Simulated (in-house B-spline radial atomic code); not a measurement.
Inner levels of roentgenium as electrons are removed. A shift is the extra binding of the orbital against the neutral atom ([Rn] 5f14 6d10 7s1). Computed with an all-electron radial atomic-structure program (B-spline basis): non-relativistic Hartree-Fock, average of the configuration, point nuclei.

For ions that NIST doesn't list, the configuration is carried over from the isoelectronic series.

This level leaves out relativity, spin-orbit splitting included, which matters for heavy ions.

```
  ion      configuration  shift of 3p (eV)  shift of 2s (eV)  shift of 4p (eV)  radius of 3p (bohr)  radius of 2s (bohr)  radius of 4p (bohr)  Σ<r²> (bohr²)  change of density at nucleus (bohr⁻³)
Rg60+      [Kr] 4d10 4f5           2985.57           3075.38           2675.06              0.12972             0.056515              0.26665         2.0125                                -804.99
Rg61+      [Kr] 4d10 4f4           3100.65           3195.34           2765.47              0.12961             0.056516              0.26556         1.9371                                -694.71
Rg62+      [Kr] 4d10 4f3           3216.89           3316.71            2856.6               0.1295             0.056516              0.26447         1.8635                                -582.34
Rg63+      [Kr] 4d10 4f2           3334.29           3439.48           2948.43              0.12939             0.056517              0.26338         1.7916                                -467.88
Rg64+      [Kr] 4d10 4f1           3452.83           3563.65           3040.98              0.12928             0.056517               0.2623         1.7214                                -351.34
Rg65+          [Kr] 4d10           3572.51           3689.22           3134.22              0.12916             0.056518              0.26123         1.6527                                -232.72
Rg66+           [Kr] 4d9           3684.48           3814.03           3221.16              0.12904              0.05651              0.26036         1.5721                                -94.729
Rg67+           [Kr] 4d8           3797.24           3939.88           3308.62              0.12891             0.056502               0.2595         1.4928                                 45.032
Rg68+           [Kr] 4d7           3910.79           4066.77           3396.59              0.12878             0.056494              0.25864         1.4147                                  186.6
Rg69+           [Kr] 4d6           4025.12           4194.68           3485.08              0.12865             0.056485              0.25779         1.3378                                 329.93
Rg70+           [Kr] 4d5                 ?                 ?                 ?                    ?                    ?                    ?              ?                                      ?
Rg71+           [Kr] 4d4           4256.12            4453.6            3663.6              0.12839             0.056468              0.25611         1.1877                                 621.96
Rg72+           [Kr] 4d3                 ?                 ?                 ?                    ?                    ?                    ?              ?                                      ?
Rg73+           [Kr] 4d2                 ?                 ?                 ?                    ?                    ?                    ?              ?                                      ?
Rg74+           [Kr] 4d1           4608.47           4849.69           3935.24              0.12798             0.056442              0.25362        0.97113                                1073.36
Rg75+  [Ar] 3d10 4s2 4p6           4727.47           4983.77           4026.82              0.12784             0.056432               0.2528        0.90116                                1227.42
```

Fill in the row of Rg70+.

shift of 3p (eV): 4140.23; shift of 2s (eV): 4323.63; shift of 4p (eV): 3574.08; radius of 3p (bohr): 0.12852; radius of 2s (bohr): 0.056477; radius of 4p (bohr): 0.25695; Σ<r²> (bohr²): 1.2622; change of density at nucleus (bohr⁻³): 475.05.

Fill in the row of Rg72+.

shift of 3p (eV): 4372.8; shift of 2s (eV): 4584.61; shift of 4p (eV): 3753.63; radius of 3p (bohr): 0.12825; radius of 2s (bohr): 0.05646; radius of 4p (bohr): 0.25527; Σ<r²> (bohr²): 1.1144; change of density at nucleus (bohr⁻³): 770.64.

Fill in the row of Rg73+.

shift of 3p (eV): 4490.25; shift of 2s (eV): 4716.63; shift of 4p (eV): 3844.18; radius of 3p (bohr): 0.12812; radius of 2s (bohr): 0.056451; radius of 4p (bohr): 0.25444; Σ<r²> (bohr²): 1.0422; change of density at nucleus (bohr⁻³): 921.11.

Cost: 17 timed runs behind this took 0.04 to 0.13 s of wall time each (median 0.07 s), on one thread (processor not recorded).
